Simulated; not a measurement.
Species: Ar. Configuration: [Ne] 3s2 3p5.5 4p0.5 (fractional occupations, a model configuration).

Method: scalar-relativistic Kohn-Sham, BP86, spin-polarised, spherical densities, finite nucleus; open shells are filled with parallel spins first; Fermi nuclear charge, rms radius 3.4274 fm; computed with a radial shooting solver on a logarithmic mesh with Libxc functionals.

Energy parts (eV):
part                      energy
total                 -14402.119
kinetic                14477.469
electron-nucleus      -34280.683
Hartree                 6242.136
exchange-correlation    -841.041

Orbitals (lengths in bohr, moments of r in powers of bohr; <r^-3> diverges for s and p1/2; r(90%) holds 90 % of the orbital's charge):
| orbital | occ. | eigenvalue (eV) | <1/r> | <r^-3> | r(90%) |
|---|---|---|---|---|---|
| 1s up | 1 | -3127.001 | 17.70 | - | 0.153 |
| 1s down | 1 | -3126.902 | 17.70 | - | 0.153 |
| 2s up | 1 | -302.1686 | 3.553 | - | 0.646 |
| 2s down | 1 | -302.0818 | 3.553 | - | 0.646 |
| 2p up | 3 | -235.0773 | 3.454 | 126.9 | 0.624 |
| 2p down | 3 | -234.9532 | 3.453 | 126.9 | 0.624 |
| 3s up | 1 | -28.8859 | 1.002 | - | 2.10 |
| 3s down | 1 | -28.3710 | 1.000 | - | 2.10 |
| 3p up | 3 | -14.5739 | 0.8551 | 10.75 | 2.51 |
| 3p down | 2.5 | -14.0994 | 0.8519 | 10.68 | 2.53 |
| 4p up | 0.5 | -0.9583 | 0.1342 | 0.1622 | 13.3 |

The highest occupied level is 4p up at -0.958 eV. Spin moment in Bohr magnetons: 1. The spin density at the nucleus is -0.00877 e/bohr^3 (1s -0.07672, 2s 0.03038, 3s 0.03756). The electron density at the nucleus is 4358 e/bohr^3 (large components only).

The calculation behind this took 0.28 s (wall time) on one thread (processor not recorded).
